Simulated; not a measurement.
Problem. The table gives one normalised radial function P(r) = r R(r) (large component) of Ds in [Rn] 5f14 6d9 7s1 (r in bohr). Method: Dirac Kohn-Sham, RPBE, spin-unpolarised, spherical densities, finite nucleus; open shells are shared between the two j in proportion to 2j + 1; Fermi nuclear charge, rms radius 6.05 fm (estimated from 0.836 A^(1/3) + 0.57 fm); computed with a radial shooting solver on a logarithmic mesh with Libxc functionals.

r           P
0.002325   0.0606
0.003227   0.0623
0.00448    0.0583
0.006169   0.0461
0.008564   0.0222
0.01189   -0.0134
0.01637   -0.0538
0.02273   -0.0847
0.03155   -0.0789
0.04345   -0.0183
0.06031    0.0785
0.08372    0.1211
0.1153     0.0237
0.1601    -0.1413
0.2222    -0.1145
0.306      0.1348
0.4248     0.2047
0.5897    -0.1277
0.812     -0.3473
1.127     -0.0454
1.565      0.4731
2.155      0.7085
2.992      0.5830
4.153      0.3115
5.719      0.1147
7.939      0.0235
11.02      0.0023

Which n and l does it have? It may be an empty orbital.

Solution. n = 7, l = 0: the number of nodes gives n - l - 1 = 6, the rise at small r points to l (this Dirac orbital starts outside the nucleus as r^gamma with gamma = sqrt((l + 1)^2 - (Z/c)^2) = 0.60; the j = 1/2 orbital of l + 1 starts with the same power, but with a smaller coefficient, and then steepens), and the extent must fit the shell. The curve is that of 7s1/2. 7s1/2: eigenvalue -7.940 eV, 6 radial nodes at r = 0.0106, 0.0464, 0.121, 0.261, 0.531, 1.16 bohr, <r> = 2.66 bohr, 90 % of the charge inside 3.94 bohr.

Time and hardware: the run behind this took 0.25 s of wall time on one thread (processor not recorded).
